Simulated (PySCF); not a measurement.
trans-PtH(PF3)2Cl (SMILES [H][Pt]([Cl])(<-[P](F)(F)F)<-[P](F)(F)F): shieldings with and without spin–orbit coupling

Geometry (Å), atoms numbered from 1 in this order:
```xyz
11

Pt    0.0402   -0.0283    0.0085
H     1.5949   -0.0906   -0.2183
P     0.0661    2.2083   -0.0458
F    -0.8089    2.9137   -1.1344
F     1.4281    2.9542   -0.2869
F    -0.4137    2.9610    1.2403
Cl   -2.3151    0.1957    0.3429
P     0.1024   -2.2467    0.0369
F    -0.9810   -3.0367    0.8459
F     1.3949   -2.9439    0.5919
F    -0.0098   -2.9720   -1.3503
```

[PySCF 2.14.0: GIAO shieldings; PBE0/pcSseg-1 (x2c-TZVPall-2c with s functions decontracted on Pt, pcSseg-1 with s functions decontracted on P, pcSseg-1 with s functions decontracted on Cl), isolated molecule, finite nuclei, structure from PBE0-D3(BJ)/def2-SVP]

Equivalent atoms are averaged.

Isotropic shieldings, scalar-relativistic X2C:
| atoms | σ (ppm) |
| --- | --- |
| Pt1 | 4010 |
| Cl7 | 1065.5 |
| P3/P8 | 179.0 |
| F4/F5/F6/F9/F10/F11 | 200.4 |
| H2 | 36.55 |

Task: What does spin–orbit coupling add to each value?

Result: 
```json
{"atoms": "Pt1", "place against the nearest atom past Zn": "itself", "spin change": "+4372", "σ, full (ppm)": "8382"}
{"atoms": "Cl7", "place against the nearest atom past Zn": "bonded", "spin change": "+40.3", "σ, full (ppm)": "1105.8"}
{"atoms": "P3/P8", "place against the nearest atom past Zn": "bonded", "spin change": "+36.9", "σ, full (ppm)": "215.9"}
{"atoms": "F4/F5/F6/F9/F10/F11", "place against the nearest atom past Zn": "2 bonds away", "spin change": "+3.4", "σ, full (ppm)": "203.8"}
{"atoms": "H2", "place against the nearest atom past Zn": "bonded", "spin change": "+8.36", "σ, full (ppm)": "44.91"}
```

Spin change: spin–orbit X2C less spin-free X2C; at a heavy nucleus it also holds the spin-dependent field terms, which shield all compounds of the element alike (a few ppm at F already). At H2 (bonded): shielded by 8.36 ppm, so its chemical shift falls against a spin-free estimate.

Task: How much does spin–orbit coupling lower the total energy, and what happens to the HOMO–LUMO gap?

Result: With screened-nuclear spin–orbit coupling the energy falls by 468.2 eV, nearly all of it in the cores of the heavy atoms; the gap goes from 5.25 to 5.15 eV.

Of two timed runs behind this (inputs of 11 atoms), the shorter took 4 min of wall time and the longer 17 min, on one thread of Arm Neoverse V2. The hosts were shared with other jobs.
